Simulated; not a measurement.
Values are calculated unless marked as measured or tabulated.
The titanium ion Ti+, 21 electrons, occupied as [Ar] 3d2 4s1 (the NIST ground configuration).

Level of theory: Dirac Kohn-Sham, BP86, spin-unpolarised, spherical densities, finite nucleus; open shells fill j = l - 1/2 first; Fermi nuclear charge, rms radius 3.5921 fm (a radial shooting solver on a logarithmic mesh with Libxc functionals).

Energy parts (eV):
total: -23228.682
kinetic: 23455.438
electron-nucleus: -55097.727
Hartree: 9559.787
exchange-correlation: -1146.181

Orbitals (lengths in bohr, moments of r in powers of bohr; r(max) is where P^2 peaks):
orbital,occ.,eigenvalue (eV),r(max),<r>
1s1/2,2,-4877.498,0.04554,0.06957
2s1/2,2,-544.3952,0.2689,0.3247
2p1/2,2,-455.5529,0.2180,0.2880
2p3/2,4,-449.7760,0.2202,0.2907
3s1/2,2,-69.9973,0.8691,1.007
3p1/2,2,-46.6819,0.8973,1.081
3p3/2,4,-46.0232,0.9038,1.089
3d3/2,2,-11.5404,0.9767,1.520
3d5/2,0,-11.4919,0.9791,1.524
4s1/2,1,-10.5478,2.746,3.171

The highest occupied level is 4s1/2 at -10.548 eV. The configuration is held as typed, so some empty levels lie below it. The electron density at the nucleus is 8502 e/bohr^3. Summed over all electrons, <r^2> = 29.05 bohr^2, which gives a Langevin (diamagnetic) susceptibility term of -23 x 10^-6 cm^3/mol.

Time and hardware: the calculation behind this took 0.08 s (wall time) on one thread of Arm Neoverse V2. The host was shared with other jobs.
